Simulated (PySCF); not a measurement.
Deuteron quadrupole couplings in `O=S1(=O)C=C(N([SiH3])[SiH3])CC1`

C4H11NO2SSi2.
Z-matrix (Å and degrees, GFN2-xTB geometry), rows numbered from 1:
```
O 
S   1  1.4394
O   2  1.4384  1  116.85
C   2  1.7679  1  110.62  3  -130.21
C   4  1.3334  2  110.35  1   -94.84
N   5  1.3722  4  125.89  2   179.80
Si  6  1.7556  5  120.78  4  -160.46
Si  6  1.7613  5  116.89  4    17.15
C   5  1.5141  4  114.88  2    -0.58
C   9  1.5148  5  108.81  4   -21.97
H   4  1.0684  2  120.69  1    81.42
H   7  1.4569  6  105.91  5   157.75
H   7  1.4664  6  109.28  5   -82.76
H   7  1.4613  6  108.76  5    38.96
H   8  1.4595  6  104.97  5   164.78
H   8  1.4600  6  106.85  5    46.75
H   8  1.4624  6  109.65  5   -75.96
H   9  1.0930  5  108.25  4    97.09
H   9  1.0915  5  110.04  4  -144.93
H  10  1.0857  2  106.34  1  -156.56
H  10  1.0840  2  110.35  1   -36.30
```

Level: PBE0/pcSseg-1 (PySCF, non-relativistic); Q(2H) = 0.00286 b; rigid geometry, the same for H and D, with no vibrational averaging.

Question: Rank these positions by the coupling χzz of a deuteron there, largest first.
A. H14 (Si–H hydrogen)
B. H18 (methylene hydrogen)
C. H11 (vinylic hydrogen)
D. H20 (methylene hydrogen)

Answer: C (237 kHz), D (208 kHz), B (199 kHz), A (108 kHz).

Q: Give the electric field gradient Vzz (the principal value of largest size), its asymmetry and the 2H coupling at each hydrogen.

A: 
```json
{"atom": "H11", "bonded to": "C4", "bond length (Å)": "1.068", "Vzz (au)": "0.3534", "η": "0.12", "χzz (kHz)": "237"}
{"atom": "H12", "bonded to": "Si7", "bond length (Å)": "1.457", "Vzz (au)": "0.1635", "η": "0.06", "χzz (kHz)": "110"}
{"atom": "H13", "bonded to": "Si7", "bond length (Å)": "1.466", "Vzz (au)": "0.1580", "η": "0.02", "χzz (kHz)": "106"}
{"atom": "H14", "bonded to": "Si7", "bond length (Å)": "1.461", "Vzz (au)": "0.1604", "η": "0.05", "χzz (kHz)": "108"}
{"atom": "H15", "bonded to": "Si8", "bond length (Å)": "1.460", "Vzz (au)": "0.1615", "η": "0.06", "χzz (kHz)": "109"}
{"atom": "H16", "bonded to": "Si8", "bond length (Å)": "1.460", "Vzz (au)": "0.1613", "η": "0.03", "χzz (kHz)": "108"}
{"atom": "H17", "bonded to": "Si8", "bond length (Å)": "1.462", "Vzz (au)": "0.1603", "η": "0.02", "χzz (kHz)": "108"}
{"atom": "H18", "bonded to": "C9", "bond length (Å)": "1.093", "Vzz (au)": "0.2961", "η": "0.03", "χzz (kHz)": "199"}
{"atom": "H19", "bonded to": "C9", "bond length (Å)": "1.092", "Vzz (au)": "0.3005", "η": "0.06", "χzz (kHz)": "202"}
{"atom": "H20", "bonded to": "C10", "bond length (Å)": "1.086", "Vzz (au)": "0.3088", "η": "0.01", "χzz (kHz)": "208"}
{"atom": "H21", "bonded to": "C10", "bond length (Å)": "1.084", "Vzz (au)": "0.3139", "η": "0.02", "χzz (kHz)": "211"}
```

Q: Average by the element that carries the hydrogen.

A: on C: 211 kHz over 5 positions, mean bond length 1.085 Å; on Si: 108 kHz over 6 positions, mean bond length 1.461 Å.

Q: How does χzz go with the bond length over the 6 Si–H bonds?

A: A straight-line fit has a slope of -3.8 kHz for each 0.01 Å, with a correlation coefficient of -0.99, over lengths from 1.457 to 1.466 Å. The longer bonds have the smaller couplings here.

Q: Give the 2H NMR doublet splittings at H21 for a magnetic field along the z, y and x axes of the gradient: 3χ/2, 3χ(1 + η)/4, 3χ(1 − η)/4.

A: With |χ| = 210.9 kHz and η = 0.017: 316, 161 and 156 kHz, to first order and without motion.

The structure is a single GFN2-xTB conformer in the gas phase; no vibrational or solvent corrections. GFN2-xTB bond lengths can be off by several hundredths of an ångström, more for odd bonds, and the gradients follow them. These gradients aren't converged with respect to the basis.

The run behind these numbers computed NMR shieldings as well. The run took 1.9 min wall on Arm Neoverse N1, one thread, on a shared host.
